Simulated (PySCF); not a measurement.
Task: Write Cartesian coordinates for `C[SiH2]OC=O` as optimised with PBE0-D3(BJ)/def2-SVP.

Result: 
```xyz
11
C2H6O2Si angstrom
C     -1.7945   -0.5356   -0.1460
Si    -0.2798    0.5440   -0.0863
O      1.0200   -0.5646    0.1704
C      2.2591   -0.0966    0.2550
O      2.5582    1.0619    0.1701
H     -2.6973    0.0825   -0.2721
H     -1.7421   -1.2423   -0.9877
H     -1.9011   -1.1121    0.7852
H     -0.3223    1.5007    1.0530
H     -0.0520    1.2563   -1.3730
H      2.9888   -0.9187    0.4143
```

Orientation and origin are arbitrary. Atoms count from 1 in this order. Si2 (oxygen-bound silicon) is distorted tetrahedral (angles from 104.2° to 112.0°). O3 (oxygen singly bound to a carbonyl carbon) is bent (angle 119.1°). The 2 C–O bonds span 1.200 Å (C4=O5, drawn double) to 1.327 Å (O3–C4, drawn single), a spread of 0.127 Å. The 5 heavy atoms lie in one plane (0.002 Å rms).

Bonds between heavy atoms (Å): C1–Si2 1.861, Si2–O3 1.728, O3–C4 1.327, C4=O5 1.200.

Computed with PBE0-D3(BJ)/def2-SVP geometry optimisation, gas phase in PySCF 2.14.0.

PBE0-D3(BJ)/def2-SVP frequencies: not computed here. One conformer, not necessarily the lowest (C1–Si2–O3–C4 180°, Si2–O3–C4–O5 0°).

The PBE0-D3(BJ)/def2-SVP geometry optimisation behind this (11 atoms in its input) took 34 s of wall time on one thread of Intel Xeon Platinum 8259CL, with a peak memory of 0.43 GiB. The host was shared with other jobs, which can slow a run.
